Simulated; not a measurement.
Consider the ligand exchange at the Si–N bond: `NC(S)N[SiH3]` + `C=C[Si](N)(O)Cl` → `C=C[Si](N)(Cl)O[SiH3]` + `NC(N)S`.

Calculated with an electronic-structure code (gas phase, PBE0-D4/def2-TZVP geometries, no zero-point term in ΔE). CCSD(T)/CBS is the MP2 limit (def2-TZVPP, def2-QZVPP) plus CCSD(T) − MP2 in def2-TZVPP, frozen cores. Functionals use def2-TZVPP. Each species was taken in one conformer, which may not be the lowest.

`NC(S)N[SiH3]`:

```xyz
13

N     0.056   -0.911    1.784
C    -0.453   -0.330    0.569
S    -1.421   -1.624   -0.331
N     0.634    0.255   -0.139
Si    0.435    1.391   -1.426
H    -0.678   -1.378    2.300
H     0.474   -0.192    2.364
H    -1.217    0.450    0.714
H    -0.428   -2.529   -0.332
H     1.434   -0.364   -0.158
H    -0.500    2.443   -0.948
H    -0.113    0.829   -2.691
H     1.778    1.959   -1.706
```

`C=C[Si](N)(O)Cl`:

```xyz
12

C    -1.716   -0.177   -0.884
C    -1.180   -0.348    0.322
Si    0.601   -0.015    0.689
N     1.235    0.990   -0.532
O     1.532   -1.357    0.810
Cl    0.694    0.786    2.585
H    -2.763   -0.385   -1.086
H    -1.125    0.179   -1.723
H    -1.815   -0.711    1.128
H     2.235    1.116   -0.578
H     0.758    1.847   -0.767
H     1.545   -1.926    0.038
```

`C=C[Si](N)(Cl)O[SiH3]`:

Cartesian coordinates in Å:
```
C -0.387 -2.222 -1.152
C -1.246 -1.258 -0.835
Si -0.748 0.278 0.050
N -1.216 1.656 -0.820
Cl -1.711 0.456 1.865
O 0.846 0.148 0.366
Si 2.019 0.699 1.371
H 0.664 -2.152 -0.888
H -0.695 -3.119 -1.683
H -2.291 -1.372 -1.118
H -1.413 2.529 -0.362
H -0.971 1.773 -1.789
H 3.328 0.365 0.759
H 1.908 0.047 2.699
H 1.913 2.173 1.537
```

`NC(N)S`:

```xyz
10

N     0.789   -0.014   -0.898
C    -0.016    0.341    0.237
N     0.268   -0.420    1.420
S    -1.844    0.134    0.021
H     0.689    0.651   -1.655
H     0.541   -0.932   -1.248
H     0.166    1.396    0.452
H     0.038   -1.397    1.277
H     1.257   -0.357    1.630
H    -1.889    0.598   -1.237
```

| level | ΔE (kJ/mol) |
| --- | --- |
| B2PLYP | -60.0 |
| CCSD(T)/def2-TZVPP | -58.1 |

Problem. What does CCSD(T)/CBS give? (Best estimate.)

Solution. Computed: -58.8 kJ/mol. The listed levels differ from it by -1.2, 0.7 kJ/mol.

Largest T1 diagnostic among the species: 0.011.

In def2-TZVPP, CCSD(T) changes the Hartree–Fock value by +16.2 kJ/mol (the triples alone add +2.5 kJ/mol) and MP2 changes it by +17.8 kJ/mol. From PBE to PBE0 (25 % exact exchange), in def2-TZVPP and without D4, ΔE moves by −4.1 kJ/mol.

CCSD(T)/CBS has its own doubt, a few kJ/mol and more with outer-core shells, so smaller differences from it don't rank the levels.

Wall-clock times of runs on species here (10 to 15 atoms): PBE0-D4/def2-TZVPP single point (4 runs), 2.6 to 6 s each on 2 to 4 threads, plus one NVIDIA H100 GPU for 2 of the runs; MP2/def2-QZVPP single point (4 runs), 4.1 to 38 s each on 2 to 4 threads, plus one NVIDIA H100 GPU for 2 of the runs; PBE0-D4/def2-TZVP relaxation (4 runs), 20 s to 2.7 min each on 2 to 4 threads, plus one NVIDIA H100 GPU for 2 of the runs; CCSD(T)/def2-TZVPP single point (4 runs), 5.5 s to 5 min each on 2 to 4 threads, plus one NVIDIA H100 GPU for 2 of the runs; PBE0-D4/def2-TZVP vibrational analysis (2 runs), 2.5 to 4.2 min each on 2 to 4 threads. They ran on AMD EPYC 7R13 or Arm Neoverse V1. The hosts and some GPUs were shared, and the program was a development build.
